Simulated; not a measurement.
Calculated with an electronic-structure code (gas phase, PBE0-D4/def2-TZVP geometries, no zero-point term in ΔE). CBS: MP2 limit from def2 TZ/QZ plus the TZ coupled-cluster correction, frozen cores. This one scheme is used for every species. Functionals use def2-TZVPP. Triplets are unrestricted, without spin–orbit coupling. Each species was taken in one conformer, which may not be the lowest.

Reaction (formal loss of a carbene): `C[CH2][Al]([OH])[O]C` → `[CH2]` (triplet) + `C[CH2][Al]([OH])[OH]`

`C[CH2][Al]([OH])[O]C`:

```xyz
15

C     1.409   -1.226   -0.585
C     0.035   -1.063   -1.233
Al   -1.174    0.242   -0.438
O    -2.702    0.441   -1.148
O    -0.828    1.198    0.906
C     0.194    1.436    1.822
H     2.016   -1.979   -1.097
H     1.332   -1.534    0.461
H     1.979   -0.293   -0.600
H     0.144   -0.797   -2.292
H    -0.494   -2.024   -1.248
H    -3.342    1.064   -0.807
H     0.494    2.490    1.789
H    -0.150    1.221    2.840
H     1.085    0.826    1.632
```

`[CH2]` (triplet):

```xyz
3

C     0.002    0.017   -0.275
H     0.933    0.339    0.165
H    -0.934   -0.356    0.111
```

`C[CH2][Al]([OH])[OH]`:

Z-matrix (Å, degrees):
```
C
C 1 1.529
H 1 1.092 2 111.6
H 1 1.092 2 111.6 3 119.1
H 1 1.094 2 111.8 3 -120.5
Al 2 1.949 1 115.5 3 -59.5
H 2 1.098 1 110.2 3 63.1
H 2 1.098 1 110.2 3 177.9
O 6 1.695 2 118.9 1 0.2
O 6 1.700 2 124.3 1 -179.8
H 9 0.956 6 122.3 2 180.0
H 10 0.955 6 124.1 2 0.1
```

```tsv
level	ΔE (eV)
ωB97X-V	4.04
HF/CBS(def2)	2.48
```

What does CCSD(T)/CBS give? (Estimate.)

The calculation gave: +3.86 eV. The listed levels differ from it by 0.18, -1.38 eV.

What do rigid-rotor, harmonic-oscillator terms from PBE0-D4/def2-TZVP frequencies (298.15 K, 1 bar) make of the CCSD(T)/CBS value? (Estimate.)

The program gave: ΔZPE = -0.31 eV, ΔH = +3.61 eV, ΔS = 154 J/(mol·K), ΔG = +3.13 eV. Open shells count their whole term as degenerate. Modes under 50 cm⁻¹ make the entropy rough.

Largest T1 diagnostic among the species: 0.011.

In def2-TZVPP, CCSD(T) changes the Hartree–Fock value by +1.29 eV (the triples alone add +0.10 eV) and MP2 changes it by +1.36 eV. From r2SCAN to r2SCAN0 (25 % exact exchange), in def2-TZVPP and without D4, ΔE moves by −0.05 eV.

CCSD(T)/CBS has its own doubt, a few kJ/mol and more with outer-core shells, so smaller differences from it don't rank the levels.

Wall-clock times of runs on species here (3 to 15 atoms): PBE0-D4/def2-TZVPP single point (3 runs), 0.5 to 4.1 s each on 2 to 4 threads, plus one NVIDIA H100 GPU for one of the runs; wB97X-V/def2-TZVPP single point (3 runs), 0.96 to 8 s each on 2 to 4 threads, plus one NVIDIA H100 GPU for one of the runs; PBE0-D4/def2-TZVP relaxation (3 runs), 2.4 to 63 s each on 2 to 4 threads, plus one NVIDIA H100 GPU for one of the runs; PBE0-D4/def2-TZVP vibrational analysis (3 runs), 1.9 s to 2.7 min each on 2 to 4 threads, plus one NVIDIA H100 GPU for one of the runs. They ran on AMD EPYC 7R13 or Arm Neoverse V1. The hosts and some GPUs were shared, so the times are rough. The program was a development build.
